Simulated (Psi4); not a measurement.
O$_{4}$Re (SMILES [O]=[Re-](=[O])(=[O])=[O]), charge -1, singlet, geometry from GFN2-xTB (such geometries of metal compounds can be far from the true shape) (core potentials on Re) (a gas-phase anion).

Psi4 was given this input:
```
memory 2 GB

molecule {
-1 1
  Re   -0.00000000   -0.00000000   -0.00000000
  O     1.39815894   -0.28174519   -0.91187613
  O     0.42640792    0.28515594    1.61326043
  O    -0.81278078    1.35112420   -0.61611495
  O    -1.01178608   -1.35453494   -0.08526935
}

set basis def2-svp

energy('b3lyp')
print_variables()
```

### Question
Estimate the number of basis functions that Psi4 with B3LYP/def2-SVP returns for this input.

### Answer
88

### Question
What total energy does B3LYP/def2-SVP give?

### Answer
-379.1911 Eh

### Question
Give the nuclear repulsion energy at the level B3LYP/def2-SVP.

### Answer
223.5527 Eh
